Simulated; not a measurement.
Someone proposes this structure and relaxes it. [B5]+, start arrangement: zigzag chain.

```xyz
5

B     -0.3311     0.0000    -2.8804
B      0.4966     0.0000    -1.4402
B     -0.3311     0.0000     0.0000
B      0.4966     0.0000     1.4402
B     -0.3311     0.0000     2.8804
```
Charge +1, spin multiplicity 1.

**Question.** What does the optimisation end at, by B3LYP (VWN5)-D3(BJ)/def2-TZVP, restricted?

**Answer.** After 10 energy evaluations the energy has fallen by 18.5 kcal/mol and the network of the start is kept, and the end is a bent chain B–B–B–B–B. The end point (C2v): minimum.

Final geometry:
```xyz
5

B     -0.4283     0.0000    -3.0075
B      0.3234     0.0000    -1.5449
B      0.2098     0.0000     0.0000
B      0.3234     0.0000     1.5449
B     -0.4283     0.0000     3.0075
```

Another start of this set ends 127.3 kcal/mol lower at this level (B1=B[B+]B=B1; D5h). The multiplicity was held at 1; other spin states were not compared, and one may lie lower. Bonds are judged by distance (1.2 times the sum of covalent radii, 1.32 for bridging hydrogen, 1.5 where pieces are held stiffly; atoms across a flat four-ring of two O, N, S or halogen bridges, and doubly bridged s-block atoms, are not joined).
